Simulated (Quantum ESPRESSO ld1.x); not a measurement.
Fm29+, 71 electrons, occupied as [Xe] 4f14 5d3.

Method: Dirac Kohn-Sham, PBEsol, spin-unpolarised, spherical densities, point nucleus; open shells are shared between the two j in proportion to 2j + 1; computed with ld1.x of Quantum ESPRESSO 7.5.

Energy parts (Ry):
total: -69134.76
kinetic: 89863.70
electron-nucleus: -178919.55
Hartree: 20959.79
exchange-correlation: -1038.70

Orbitals (lengths in bohr, moments of r in powers of bohr; <r^-3> diverges for s and p1/2):
| orbital | occ. | eigenvalue (Ry) | <r> | <r^4> | <r^2> | <r^-3> |
|---|---|---|---|---|---|---|
| 1s1/2 | 2 | -10536.2 | 0.01197 | 1.231e-07 | 0.0002040 | - |
| 2s1/2 | 2 | -2081.94 | 0.04937 | 0.00001596 | 0.002964 | - |
| 2p1/2 | 2 | -2013.67 | 0.03949 | 8.895e-06 | 0.002003 | - |
| 2p3/2 | 4 | -1583.41 | 0.05089 | 0.00001968 | 0.003160 | 48040 |
| 3s1/2 | 2 | -583.323 | 0.1291 | 0.0005659 | 0.01926 | - |
| 3p1/2 | 2 | -552.590 | 0.1207 | 0.0004728 | 0.01715 | - |
| 3p3/2 | 4 | -451.079 | 0.1410 | 0.0008395 | 0.02316 | 12400 |
| 3d3/2 | 4 | -404.632 | 0.1210 | 0.0005186 | 0.01718 | 2226 |
| 3d5/2 | 6 | -385.143 | 0.1268 | 0.0006070 | 0.01874 | 1624 |
| 4s1/2 | 2 | -197.882 | 0.2775 | 0.01083 | 0.08708 | - |
| 4p1/2 | 2 | -183.747 | 0.2744 | 0.01077 | 0.08589 | - |
| 4p3/2 | 4 | -155.811 | 0.3124 | 0.01773 | 0.1108 | 3480 |
| 4d3/2 | 4 | -134.030 | 0.3051 | 0.01743 | 0.1071 | 600.4 |
| 4d5/2 | 6 | -129.033 | 0.3158 | 0.01981 | 0.1145 | 425.4 |
| 4f5/2 | 6 | -100.429 | 0.2962 | 0.01744 | 0.1015 | 111.7 |
| 4f7/2 | 8 | -99.0152 | 0.3012 | 0.01849 | 0.1047 | 103.4 |
| 5s1/2 | 2 | -86.7672 | 0.5410 | 0.1451 | 0.3264 | - |
| 5p1/2 | 2 | -80.6821 | 0.5515 | 0.1594 | 0.3404 | - |
| 5p3/2 | 4 | -72.2006 | 0.6117 | 0.2384 | 0.4181 | 1089 |
| 5d3/2 | 1.2 | -62.9846 | 0.6360 | 0.2877 | 0.4549 | 179.0 |
| 5d5/2 | 1.8 | -61.5020 | 0.6519 | 0.3164 | 0.4776 | 128.0 |

The highest occupied level is 5d5/2 at -836.78 eV. For comparison, the ionisation energy in NIST's Atomic Spectra Database is 871 eV (theoretical). In exact Kohn-Sham theory the highest level is minus the ionisation energy, but local and semilocal functionals leave it too shallow, through self-interaction and a potential that decays too fast; potentials with the right tail come closer. Summed over all electrons, <r^2> = 8.133 bohr^2, which gives a Langevin (diamagnetic) susceptibility term of -6.44 x 10^-6 cm^3/mol.

Beside tabulated values, note that spin-unpolarised runs miss the spin-polarisation part of the exchange energy of open shells.

Time and hardware: the run behind this took 0.82 s (wall time) on one thread (processor not recorded).
